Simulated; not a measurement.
Reactions of GaH₆OPSi (`OP[SiH2][GaH2]`).

Calculated with an electronic-structure code (gas phase, PBE0-D4/def2-TZVP geometries, no zero-point term in ΔE). CBS: MP2 limit from def2 TZ/QZ plus the TZ coupled-cluster correction, frozen cores. This one scheme is used for every species, atoms too. Functionals use def2-TZVPP. B3LYP here is the variant with VWN-RPA as its local correlation; programs differ in this. Open shells (•) are unrestricted, without spin–orbit coupling. Spin–orbit coupling would lower the free atoms: a little for O, Si; clearly for Ga. Bonds to Ga, Se are less sure, by a few kJ/mol each and by 10 to 20 or more in all where they break to atoms, as the def2 sets lack core-valence functions. Scalar relativity is left out up to krypton. Each species was taken in one conformer, which may not be the lowest. Close contacts that the SMILES don't draw, and that count in the energies: Ga···O 2.19 Å in `OP[SiH2][GaH2]`.

| reaction | CCSD(T)/CBS(def2) (eV) |
| --- | --- |
| `OP[SiH2][GaH2]` + ethane → `CC[SiH2]PO` + `[GaH3]` | ? |
| `OP[SiH2][GaH2]` + silanol → `O[SiH2]PO` + `[SiH3][GaH2]` | 0.38 |
| `OP[SiH2][GaH2]` + silanol → `[SiH3][O][GaH2]` + `OP[SiH3]` | ? |
| `OP[SiH2][GaH2]` + `O[SiH2]F` → `F[SiH2][GaH2]` + `O[SiH2]PO` | 0.81 |
| `OP[SiH2][GaH2]` + `C[SiH2]O` → `C[SiH2][GaH2]` + `O[SiH2]PO` | 0.50 |
| `OP[SiH2][GaH2]` + H₂ → `OP[SiH3]` + `[GaH3]` | ? |
| `OP[SiH2][GaH2]` + H₂ → `P[SiH2][GaH2]` + H₂O | -0.16 |
| `OP[SiH2][GaH2]` → Ga• + 6 H• + O• + P• + Si• | 29.00 |
| `OP[SiH2][GaH2]` + H₂Se → `OP[SiH2][SeH]` + `[GaH3]` | -0.05 |
| `OP[SiH2][GaH2]` + `O=CO` → `O=[C](O)[GaH2]` + `OP[SiH3]` | 0.67 |

(1) Fill in the missing values. (An estimate is asked.)

Largest T1 diagnostic: 0.017, for `O=[C](O)[GaH2]`.

Answers

(1) Computed: `OP[SiH2][GaH2]` + ethane → `CC[SiH2]PO` + `[GaH3]`: +0.68 eV; `OP[SiH2][GaH2]` + silanol → `[SiH3][O][GaH2]` + `OP[SiH3]`: -0.31 eV; `OP[SiH2][GaH2]` + H₂ → `OP[SiH3]` + `[GaH3]`: +0.44 eV.

Wall-clock times of runs on species here (2 to 14 atoms): PBE0-D4/def2-TZVPP single point (20 runs), 0.05 to 5.5 s each on 2 to 4 threads; PBE0-D4/def2-TZVP vibrational analysis (19 runs), 0.15 s to 3 min each on 2 to 4 threads, plus one NVIDIA H100 GPU for one of the runs. They ran on various AMD EPYC, Arm Neoverse and Intel Xeon processors (where recorded). Some hosts and some GPUs were shared, and the program was a development build.
